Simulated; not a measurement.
Abridged output of a molecular run:

```
Functional definition: HF
1109 factors; integrals over basis functions are off by at most 1.4e-3 eV
mean field evaluation 1: about -24563.5817 eV, gradient 3.3e1 eV
mean field evaluation 2: about -24563.5856 eV, gradient 3.3e1 eV
mean field evaluation 4: about -24566.4233 eV, gradient 3.5e0 eV
mean field evaluation 8: about -24566.4623 eV, gradient 1.4e-4 eV
mean field -24566.46232153 eV, -902.8008385701 hartree, gradient 1.4e-6 eV, S^2 0.000000; 0 other end points of the search recorded, 0 dependent functions left out
13 core orbitals not correlated: weight in the atoms' cores, before any rotation towards them, 1.000 or more for the frozen orbitals, at most 0.000 for the correlated occupied ones
reference -24566.46232153 eV, -902.8008385701 hartree; 16, 16 occupied and 84, 84 virtual orbitals, 1109 factors
second order -19.08311456 eV of doubles, -0.00000000 eV of singles
cycle   1  -20.14562852 eV  change    -1.1e0 eV  update   8.7e-2
cycle   2  -20.63536235 eV  change   -4.9e-1 eV  update   2.5e-2
cycle   3  -20.71492390 eV  change   -8.0e-2 eV  update   1.0e-2
cycle   4  -20.71383672 eV  change    1.1e-3 eV  update   2.4e-3
cycle   5  -20.71364107 eV  change    2.0e-4 eV  update   9.4e-4
cycle   6  -20.71375531 eV  change   -1.1e-4 eV  update   2.8e-4
cycle   7  -20.71365995 eV  change    9.5e-5 eV  update   1.1e-4
cycle   8  -20.71363451 eV  change    2.5e-5 eV  update   3.8e-5
perturbative correction -0.51772791 eV, -0.0190261497 hartree
Total energy: -24587.69368395 eV, -903.5810767478 hartree
```

Its atoms:

Cartesian coordinates in Å:
```
O -1.569 -1.674 -0.776
C -0.510 -1.093 -0.045
C -0.347 0.394 -0.317
Si 0.958 1.238 0.715
Cl 2.806 0.417 0.305
H -1.360 -1.613 -1.711
H 0.435 -1.616 -0.240
H -0.758 -1.258 1.007
H -1.298 0.907 -0.129
H -0.098 0.564 -1.372
H 0.708 1.050 2.165
H 1.033 2.684 0.397
```

(1) Which basis set was used?
A. def2-QZVPP
B. def2-TZVPP
C. def2-SVP
D. def2-SVPD

(2) Write the keys of the input that set method, charge and spin (a neutral closed shell needs none for the last two).

Answers

(1) C. It gives 113 functions.

(2) 
```yaml
correlation: {method: ccsd_t}
```

Wall-clock times of runs on this molecule (12 atoms): CCSD(T)/def2-SVP single point, 11 s; CCSD(T)/def2-TZVPP single point, 3.7 min. They ran on 4 threads of Arm Neoverse V1 (where recorded). Some hosts were shared with other jobs. The program was a development build.
